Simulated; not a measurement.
Dispersion coefficients C6 (hartree bohr^6) between ground-configuration atoms and ions, from the Casimir-Polder integral (3/pi) of alpha_A(iw) alpha_B(iw). Method: scalar-relativistic Kohn-Sham, LB94 model potential, spin-polarised, spherical densities, finite nucleus; open shells are filled with parallel spins first (spin-orbit coupling, left out, can overturn this in heavy ions); Fermi nuclear charge, rms radius of each element as measured or else 0.836 A^(1/3) + 0.57 fm; computed with a radial shooting solver on a logarithmic mesh with Libxc functionals. Response by self-consistent Sternheimer equations with the Hartree and adiabatic LDA kernel, the relativistic mass of each level held fixed and spin-orbit coupling left out. For heavy and open-shell atoms this level of theory can miss by tens of per cent.

C6     Ra2+    Xe+     Rb   Lr2+   Ir2+
Ra2+  121.7
Xe+   134.9  152.4
Rb    336.4  412.2   2231
Lr2+  127.0  143.7  422.7  138.2
Ir2+  87.60  96.56  239.8  91.49  63.33

Static polarisabilities (bohr^3): Ra2+ ([Rn]) 13.64, Xe+ ([Kr] 4d10 5s2 5p5) 17.70, Rb ([Kr] 5s1) 189.3, Lr2+ ([Rn] 5f14 7s1) 19.83, Ir2+ ([Xe] 4f14 5d7) 9.779. The combination rule 2 Ca Cb / ((alpha_b/alpha_a) Ca + (alpha_a/alpha_b) Cb) gives 397.1 for Lr2+-Rb, against 422.7 from the integral.

Timing: 5 timed runs behind this took 0.82 to 4 s of wall time each (median 1.4 s), on one thread (processor not recorded).
